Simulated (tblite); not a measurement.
Parent: `[CH3:1][CH2:2][Si@:3]([CH3:4])([OH:5])[SiH2:6][NH2:7]` with C1–C2–Si3–C4 -69°, C2–Si3–O5–H 166°, C2–Si3–Si6–N7 16°, Si3–Si6–N7–H -176° and 46°, C3H13NOSi2.

Computed geometry: GFN2-xTB, gas phase. One conformer each, not checked by frequencies here.

| coordinate of the parent | value |
| --- | --- |
| C1–C2 | 1.523 Å |
| C2–Si3 | 1.909 Å |
| Si3–C4 | 1.912 Å |
| Si3–O5 | 1.646 Å |
| Si3–Si6 | 2.309 Å |
| Si6–N7 | 1.727 Å |
| C1–C2–Si3 | 112.7° |
| C2–Si3–C4 | 109.4° |
| C2–Si3–O5 | 101.4° |
| C2–Si3–Si6 | 114.6° |
| C4–Si3–O5 | 108.9° |
| C4–Si3–Si6 | 110.3° |
| O5–Si3–Si6 | 111.9° |
| Si3–Si6–N7 | 107.5° |

Question: In one relative the bonds that all share with the parent change as follows (parent's numbers): C1–C2 +0.002, C2–Si3 +0.033, Si3–C4 -0.001, Si3–O5 -0.002, Si3–Si6 -0.008, Si6–N7 -0.012 Å. Which is it?
A. `[CH2:1]=[N:2][C@@H:3]([CH3:4])[Si@:5]([CH3:6])([OH:7])[SiH2:8][NH2:9]` with C1–N2–C3–C4 -14°, N2–C3–Si5–C6 -78°, C3–Si5–O7–H 176°, C3–Si5–Si8–N9 -43°, Si5–Si8–N9–H 33° and 175°
B. `[CH3:1][C@@H:2]([CH2:3][OH:4])[Si@:5]([CH3:6])([OH:7])[SiH2:8][NH2:9]` with C1–C2–C3–O4 -163°, C2–C3–O4–H -72°, C1–C2–Si5–C6 56°, C2–Si5–O7–H 61°, C2–Si5–Si8–N9 59°

Answer: A. The changes in all of them (Å):

| SMILES | C1–C2 | C2–Si3 | Si3–C4 | Si3–O5 | Si3–Si6 | Si6–N7 |
| --- | --- | --- | --- | --- | --- | --- |
| C=N[C@@H](C)[Si@](C)(O)[SiH2]N | +0.002 | +0.033 | -0.001 | -0.002 | -0.008 | -0.012 |
| C[C@@H](CO)[Si@](C)(O)[SiH2]N | +0.006 | +0.022 | -0.003 | -0.001 | -0.002 | +0.009 |

Atoms are paired thus: C=N[C@@H](C)[Si@](C)(O)[SiH2]N: C1 = C4, C2 = C3, Si3 = Si5, C4 = C6, O5 = O7, Si6 = Si8, N7 = N9; C[C@@H](CO)[Si@](C)(O)[SiH2]N: C1 = C1, C2 = C2, Si3 = Si5, C4 = C6, O5 = O7, Si6 = Si8, N7 = N9.

Run times: 3 timed runs behind this (GFN2-xTB geometry optimisation; inputs of 20 to 24 atoms) needed 2.1 to 5.1 s of wall time each, on one thread of Arm Neoverse N1. The hosts were shared, so the times are rough.
